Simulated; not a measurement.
Reactions of CH₂GaN (`N#[C][GaH2]`).

Program: an electronic-structure code. Geometries: PBE0-D4/def2-TZVP. ΔE: electronic, gas phase. CCSD(T)/CBS adds triple-zeta CCSD(T) − MP2 to the extrapolated MP2 energy (def2 sets, frozen cores). This one scheme is used for every species. DFT in def2-TZVPP. For Ga, Ge outer-core shells are correlated without core-valence functions, which leaves a few kJ/mol of doubt a bond. Scalar relativity is left out up to krypton. One conformer a species, not always the lowest.

```csv
reaction,B97M-V (eV),MP2/CBS(def2) (eV)
`N#[C][GaH2]` + `[CH3][GeH3]` → `[GaH2][CH2][GeH3]` + `C#N`,0.62,0.52
`N#[C][GaH2]` + `N=CO` → `O/C=[N]/[GaH2]` + `C#N`,0.14,0.11
`N#[C][GaH2]` + `[CH3][Al]([Cl])[O][SiH3]` → `[SiH3][O][Al]([Cl])[GaH2]` + `CC#N`,0.31,0.47
`N#[C][GaH2]` + H₂ → `[GaH3]` + `C#N`,0.25,0.47
```

Task: Give the CCSD(T)/CBS values in the same order. (An estimate is asked.)

Result: Computed: 0.53, 0.14, 0.39, 0.40 eV.

Largest T1 diagnostic: 0.016, for `O/C=[N]/[GaH2]`.

Wall times of runs on species here: PBE0-D4/def2-TZVP vibrational analysis (11 runs), 0.15 s to 3.7 min each. They ran on 2 to 4 threads of various AMD EPYC, Arm Neoverse and Intel Xeon processors (where recorded). Some shared hosts; development build.
